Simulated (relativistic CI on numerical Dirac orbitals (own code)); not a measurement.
**Radial parameters of Db XV**

Computed by Dirac-Coulomb-Breit CI, orbitals from a KLI potential per configuration, model QED, unscaled Slater integrals (own radial code, finite nucleus).

Slater integrals F^k, G^k are unscaled and averaged over j, outside the closed core [Xe] 4f14 5d10 6p6; ζ comes from projecting the Hamiltonian with its Breit term on Σ l·s of the shell.

- 5f5 6s2: F^2(5f,5f) = 134960, F^4(5f,5f) = 90954, F^6(5f,5f) = 67993, ζ(5f) = 10007 cm⁻¹; <r>(5f) = 0.7573, <r^2>(5f) = 0.6564 (bohr units).
- 5f7: F^2(5f,5f) = 133490, F^4(5f,5f) = 89875, F^6(5f,5f) = 67142, ζ(5f) = 9714 cm⁻¹; <r>(5f) = 0.7655, <r^2>(5f) = 0.6713 (bohr units).
- 5f6 6s: F^2(5f,5f) = 134230, F^4(5f,5f) = 90416, F^6(5f,5f) = 67569, ζ(5f) = 9859.3, G^3(5f,6s) = 55629 cm⁻¹; <r>(5f) = 0.7614, <r^2>(5f) = 0.6638, <r>(6s) = 0.9939, <r^2>(6s) = 1.095 (bohr units).

Averages of the first 8 configurations, taken without configuration mixing, which lowers the lowest level and can move excited configurations by several eV; other configurations of the list can lie among them:

| Configuration | Parity | States | Average energy above the lowest level (eV) |
| --- | --- | --- | --- |
| 5f5 6s2 | odd | 2002 | 16.8 |
| 5f7 | odd | 3432 | 108.9 |
| 5f6 6s | even | 6006 | 61.8 |
| 5f4 6s2 7s | even | 2002 | 139.0 |
| 5f4 6s2 7p | odd | 6006 | 164.1 |
| 5f6 7s | even | 6006 | 226.3 |
| 5f3 6s2 7s2 | odd | 364 | 269.8 |
| 5f5 7s2 | odd | 2002 | 352.1 |

The run behind this took 1.2 s of wall time on one thread (processor not recorded).
